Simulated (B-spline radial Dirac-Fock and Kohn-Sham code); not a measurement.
# Subshell photoionisation cross sections of Cf against photon energy

System: atomic californium in the configuration [Rn] 5f10 7s2.

These are calculated numbers from a radial finite-basis atomic code; the model is Dirac-Hartree-Slater photoionisation with all multipoles and Dirac-Fock thresholds. Values are in kb; a dash marks an energy below the computed threshold.

```
hν (eV)     2s      3s    3d5/2     4f5/2     5d5/2
    153      –       –        –         –      2220
    359      –       –        –         –       156
    541      –       –        –         –       160
    745      –       –        –      1550       136
    790      –       –        –      1480       130
    807      –       –        –      1440       127
   1070      –       –        –       887      94.5
   1160      –       –        –       748      85.3
   1430      –       –        –       457      63.6
   1640      –       –        –       320      51.4
   2040      –       –        –       175      35.5
   2120      –       –        –       156      33.2
   3280      –       –        –      40.8      14.0
  25700      –    1.06    0.790    0.0147    0.0443
  42400   1.54   0.386    0.128   0.00163   0.00775
  44400   1.41   0.351    0.108   0.00133   0.00657
  87300  0.339  0.0794  0.00837  6.50e-05  0.000548
 105000  0.223  0.0519  0.00415  2.87e-05  0.000275
 145000  0.106  0.0244  0.00123  6.98e-06  8.30e-05
```

At 145000 eV the multipoles beyond E1 give 14.9 % of 2s, 16.4 % of 3s, 65.3 % of 3d5/2, 80.4 % of 4f5/2, 64.7 % of 5d5/2.

Run: 12 s of CPU time on 1 thread of Neoverse-N1 (shared host), peak memory 0.52 GiB.
